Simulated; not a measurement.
The input (input.yaml):

```yaml
crystal:
  periodic: [false, false, false]
  atoms:
    - { symbol: "N", position_ang: [-0.301208, 0.576896, 1.404017] }
    - { symbol: C, position_ang: [0.911521, 0.22398, 0.996718] }
    - { symbol: "N", position_ang: [1.142359, -0.7492, 0.13991] }
    - { symbol: Sn, position_ang: [0.57601, 0.23504, -1.922014] }
    - { symbol: O, position_ang: [-1.305886, 0.2818, -0.922265] }
    - { symbol: H, position_ang: [-0.385415, 1.396772, 2.013728] }
    - { symbol: H, position_ang: [-1.018901, 0.410893, 0.583545] }
    - { symbol: H, position_ang: [1.784234, 0.821986, 1.348648] }
    - { symbol: H, position_ang: [0.271146, -1.306368, 0.045909] }
    - { symbol: H, position_ang: [0.212073, -1.442967, -2.481103] }
    - { symbol: H, position_ang: [-1.820534, -0.505732, -1.186492] }
basis:
  gaussian: { orbitals: def2-SVP }
hamiltonian:
  xc: lda
neb:
  order_check: false
  images: 5
  f_tol: 0.5
  max_iterations: 60
  final_atoms:
    - { symbol: "N", position_ang: [-0.22307253, 0.28944755, 1.26266776] }
    - { symbol: C, position_ang: [0.80076903, 0.29517818, 0.28911791] }
    - { symbol: "N", position_ang: [0.88880665, -1.02007039, -0.35883996] }
    - { symbol: Sn, position_ang: [0.0925521, 0.65023477, -1.83295158] }
    - { symbol: O, position_ang: [-1.72046955, 0.50721788, -0.8924174] }
    - { symbol: H, position_ang: [-0.1020361, 1.04804024, 1.94249749] }
    - { symbol: H, position_ang: [-1.14257289, 0.40390569, 0.76484138] }
    - { symbol: H, position_ang: [1.7774463, 0.65827924, 0.66592628] }
    - { symbol: H, position_ang: [0.28669973, -1.69665544, 0.14367537] }
    - { symbol: H, position_ang: [1.8413474, -1.39158046, -0.48300172] }
    - { symbol: H, position_ang: [-2.43407115, 0.19910274, -1.48091451] }
  initial_path:
    images:
      - { positions_ang: [[-0.301208, 0.576896, 1.404017], [0.911521, 0.22398, 0.996718], [1.142359, -0.7492, 0.13991], [0.57601, 0.23504, -1.922014], [-1.305886, 0.2818, -0.922265], [-0.385415, 1.396772, 2.013728], [-1.018901, 0.410893, 0.583545], [1.784234, 0.821986, 1.348648], [0.271146, -1.306368, 0.045909], [0.212073, -1.442967, -2.481103], [-1.820534, -0.505732, -1.186492]] }
      - { positions_ang: [[-0.22996184, 0.53283446, 1.45027614], [0.90301944, 0.23712828, 0.83744774], [1.03123347, -0.84591158, 0.07570644], [0.48127515, 0.29686059, -1.77510309], [-1.45186797, 0.27308156, -1.18489368], [-0.28104307, 1.43337754, 1.95157892], [-1.03319084, 0.39711104, 0.76371108], [1.84218531, 0.74910807, 1.15895048], [0.17364718, -1.38294198, 0.13113152], [0.49317679, -1.17476651, -2.08272059], [-1.86307463, -0.57278146, -1.30548397]] }
      - { positions_ang: [[-0.15871567, 0.48877292, 1.49653528], [0.89451789, 0.25027656, 0.67817748], [0.92010794, -0.94262317, 0.01150289], [0.3865403, 0.35868117, -1.62819217], [-1.59784994, 0.26436312, -1.44752236], [-0.17667113, 1.46998307, 1.88942983], [-1.04748068, 0.38332907, 0.94387715], [1.90013663, 0.67623015, 0.96925297], [0.07614835, -1.45951596, 0.21635403], [0.77428058, -0.90656601, -1.68433818], [-1.90561526, -0.63983092, -1.42447593]] }
      - { positions_ang: [[-0.08746951, 0.44471138, 1.54279442], [0.88601633, 0.26342484, 0.51890723], [0.80898242, -1.03933475, -0.05270067], [0.29180546, 0.42050176, -1.48128126], [-1.74383191, 0.25564468, -1.71015103], [-0.0722992, 1.50658861, 1.82728075], [-1.06177052, 0.36954711, 1.12404323], [1.95808794, 0.60335222, 0.77955545], [-0.02135047, -1.53608995, 0.30157655], [1.05538437, -0.63836552, -1.28595577], [-1.9481559, -0.70688038, -1.5434679]] }
      - { positions_ang: [[-0.13267052, 0.39295677, 1.44941887], [0.85760057, 0.27400929, 0.44231079], [0.83559049, -1.03291329, -0.1547471], [0.22538767, 0.49707943, -1.5985047], [-1.73604446, 0.33950241, -1.43757316], [-0.0822115, 1.35373915, 1.86568633], [-1.08870464, 0.38099997, 1.00430928], [1.89787406, 0.62166123, 0.74167906], [0.08133293, -1.58961178, 0.24894282], [1.31737204, -0.88943717, -1.01830442], [-2.11012765, -0.40488601, -1.52261677]] }
      - { positions_ang: [[-0.17787152, 0.34120216, 1.35604331], [0.8291848, 0.28459373, 0.36571435], [0.86219857, -1.02649184, -0.25679353], [0.15896988, 0.5736571, -1.71572814], [-1.728257, 0.42336015, -1.16499528], [-0.0921238, 1.20088969, 1.90409191], [-1.11563877, 0.39245283, 0.88457533], [1.83766018, 0.63997023, 0.70380267], [0.18401633, -1.64313361, 0.19630909], [1.57935972, -1.14050881, -0.75065307], [-2.2720994, -0.10289163, -1.50176564]] }
      - { positions_ang: [[-0.22307253, 0.28944755, 1.26266776], [0.80076903, 0.29517818, 0.28911791], [0.88880665, -1.02007039, -0.35883996], [0.0925521, 0.65023477, -1.83295158], [-1.72046955, 0.50721788, -0.8924174], [-0.1020361, 1.04804024, 1.94249749], [-1.14257289, 0.40390569, 0.76484138], [1.7774463, 0.65827924, 0.66592628], [0.28669973, -1.69665544, 0.14367537], [1.8413474, -1.39158046, -0.48300172], [-2.43407115, 0.19910274, -1.48091451]] }
```

Launched with:

```bash
$ dft run input.yaml --threads 2 --pin off --max-ram 3072MiB --backend cpu --events-out ev --progress --plain --runs-dir out
```

Hardware: 2 threads of Intel(R) Xeon(R) 6975P-C (Granite Rapids), with other jobs on the host.

Problem. Roughly how long does this run take, and how much memory?

Solution. 37 s, with a peak of 0.19 GiB, for 9 band iterations.
